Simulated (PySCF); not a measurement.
Isomers of C3H13OPSi2. The calculation used PySCF 2.14.0, PBE0-D3(BJ)/def2-SVP geometry optimisation, gas phase. One conformer each; no zero-point energy, no entropy. No frequencies were run at this level. Point groups hold within 0.08 Å.

Question: Rank from lowest to highest electronic energy at this level (kcal/mol).
A. `[CH3:1][CH2:2][CH2:3][Si@H:4]([PH2:5])[O:6][SiH3:7]` with C1–C2–C3–Si4 -179°, C2–C3–Si4–P5 -58°, C3–Si4–P5–H -167° and -72°, C3–Si4–O6–Si7 102°
B. `[CH3:1][O:2][Si@@:3]([CH3:4])([PH2:5])[SiH2:6][CH3:7]` with C1–O2–Si3–C4 70°, O2–Si3–P5–H 174° and 80°, O2–Si3–Si6–C7 -172°
C. `[CH3:1][CH:2]([CH3:3])[O:4][Si@@H:5]([SiH3:6])[PH2:7]` with C1–C2–O4–Si5 70°, C2–O4–Si5–Si6 38°, O4–Si5–P7–H -83° and -177°
D. `[CH3:1][CH:2]([CH3:3])[Si@@H:4]([PH2:5])[O:6][SiH3:7]` with C1–C2–Si4–P5 -66°, C2–Si4–P5–H 76° and 169°, C2–Si4–O6–Si7 -82°

Answer: A (0.0), D (0.1), B (21.3), C (32.4).

As drawn, the lowest has an Si–C bond, which the highest lacks; the highest has an Si–Si bond, which the lowest lacks. Neighbours under 2.5 kcal/mol apart (CCC[Si@H](P)O[SiH3] and CC(C)[Si@@H](P)O[SiH3]) can change places with a better method, another conformer or zero-point energy.

| SMILES | E (Eh) | E rel (kcal/mol) | dipole (D) | point group | A, B, C (MHz) |
| --- | --- | --- | --- | --- | --- |
| CCC[Si@H](P)O[SiH3] | -1116.77075 | 0.0 | 0.89 | C1 | 1920, 713.2, 570.2 |
| CC(C)[Si@@H](P)O[SiH3] | -1116.77059 | 0.1 | 1.06 | C1 | 1661, 969.7, 745.9 |
| CO[Si@@](C)(P)[SiH2]C | -1116.73679 | 21.3 | 2.04 | C1 | 1347, 1098, 804.0 |
| CC(C)O[Si@@H]([SiH3])P | -1116.71909 | 32.4 | 1.60 | C1 | 1652, 871.0, 664.8 |

How do the relative energies change in single points at HF/pcSseg-1 (no added dispersion term) on the same geometries?

```
                SMILES  PBE0-D3(BJ)/def2-SVP (kcal/mol)  HF/pcSseg-1 (kcal/mol)  shift
   CCC[Si@H](P)O[SiH3]                              0.0                     0.0    0.0
CC(C)[Si@@H](P)O[SiH3]                              0.1                     2.4   +2.3
 CO[Si@@](C)(P)[SiH2]C                             21.3                    30.9   +9.6
CC(C)O[Si@@H]([SiH3])P                             32.4                    40.9   +8.5
```

Each column counts from its own lowest isomer. The order is unchanged; the largest shift is 9.6 kcal/mol.

As an exercise, what shares would exp(−E/RT) give at 1000 K from these electronic energies alone (no entropy, no degeneracies)?

RT = 1.987 kcal/mol: CCC[Si@H](P)O[SiH3] 51.3 %, CC(C)[Si@@H](P)O[SiH3] 48.7 %, CO[Si@@](C)(P)[SiH2]C under 0.1 %, CC(C)O[Si@@H]([SiH3])P under 0.1 %.

Wall time of the runs with 20 atoms in the input: HF/pcSseg-1 NMR shielding (4 runs), 21 to 42 s each; PBE0-D3(BJ)/def2-SVP geometry optimisation (4 runs), 3.1 to 9.2 min each. They ran on one thread of AMD EPYC or Arm Neoverse V1. The times give a sense of scale, and aren't a controlled comparison. The hosts were shared, so the times are rough.
